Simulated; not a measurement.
mer-CrBr3(THF)3 (C₁₂H₂₄Br₃CrO₃). Charge 0, multiplicity 4. Geometry PBE-D4/def2-SVP; atoms count from 1.

```xyz
43

Br    0.851   -1.791    1.734
Br   -2.189    0.879   -1.162
Br   -2.646   -1.785    1.143
C     0.898    2.051   -0.617
C     2.364    2.416   -0.836
C     2.917    1.143   -1.491
C     2.212    0.051   -0.695
C    -0.506   -1.534   -2.614
C    -0.134   -2.835   -3.312
C    -0.694   -3.880   -2.338
C    -0.332   -3.290   -0.982
C    -0.032    1.170    2.865
C    -0.671    2.281    3.688
C    -2.163    1.948    3.552
C    -2.276    1.545    2.087
Cr   -0.756   -0.509    0.328
O     0.908    0.614   -0.383
O    -0.369   -1.837   -1.193
O    -0.974    0.940    1.774
H     0.426    2.538    0.259
H     0.258    2.249   -1.501
H     2.480    3.322   -1.460
H     2.873    2.601    0.133
H     2.624    1.101   -2.561
H     4.020    1.059   -1.435
H     2.050   -0.896   -1.243
H     2.724   -0.194    0.259
H     0.152   -0.673   -2.840
H    -1.554   -1.226   -2.805
H    -0.569   -2.897   -4.329
H     0.969   -2.936   -3.403
H    -1.796   -3.953   -2.445
H    -0.266   -4.891   -2.480
H    -1.043   -3.524   -0.167
H     0.695   -3.546   -0.651
H     0.948    1.423    2.415
H     0.081    0.224    3.432
H    -0.309    2.278    4.736
H    -0.451    3.279    3.251
H    -2.428    1.091    4.207
H    -2.830    2.795    3.804
H    -3.054    0.788    1.872
H    -2.409    2.409    1.403
```

Single mean-field runs in def2-TZVP are fitted with def2-universal-jkfit.

**Question.** Estimate the Mulliken populations of the heavy atoms from the PBE0/def2-TZVP orbitals of the program.

**Answer.** 
```csv
atom,charge (e),spin (α − β),d electrons
Br1,-0.40,-0.05,–
Br2,-0.40,-0.05,–
Br3,-0.33,-0.07,–
C4,-0.12,0.00,–
C5,-0.17,0.00,–
C6,-0.17,0.00,–
C7,-0.12,0.00,–
C8,-0.11,0.00,–
C9,-0.18,0.00,–
C10,-0.17,0.00,–
C11,-0.10,0.00,–
C12,-0.11,0.00,–
C13,-0.18,0.00,–
C14,-0.17,0.00,–
C15,-0.10,0.00,–
Cr16,0.35,3.25,4.51
O17,-0.22,-0.02,–
O18,-0.24,-0.03,–
O19,-0.24,-0.03,–
```
Mulliken values depend strongly on the basis.

**Question.** Where does the spin sit?

**Answer.** Summed by element: Br -0.16, C -0.02, Cr 3.25, O -0.09, H 0.01, of 3 unpaired in all. Largest on single atoms: Cr16 3.25, Br3 -0.07, Br1 -0.05.

**Question.** And the Mayer bond orders between heavy atoms (over 0.3)?

**Answer.** Br1–Cr16 0.90 (2.49 Å); Br2–Cr16 0.90 (2.49 Å); Br3–Cr16 0.98 (2.42 Å); Cr16–O17 0.33 (2.13 Å); Cr16–O18 0.43 (2.06 Å); Cr16–O19 0.43 (2.06 Å); C4–C5 1.02 (1.53 Å); C4–O17 0.86 (1.46 Å); C5–C6 1.00 (1.53 Å); C6–C7 1.02 (1.52 Å); C7–O17 0.86 (1.45 Å); C8–C9 1.02 (1.52 Å); C8–O18 0.84 (1.46 Å); C9–C10 1.00 (1.53 Å); C10–C11 1.02 (1.52 Å); C11–O18 0.83 (1.47 Å); C12–C13 1.02 (1.52 Å); C12–O19 0.84 (1.46 Å); C13–C14 1.00 (1.53 Å); C14–C15 1.02 (1.52 Å); C15–O19 0.83 (1.47 Å).
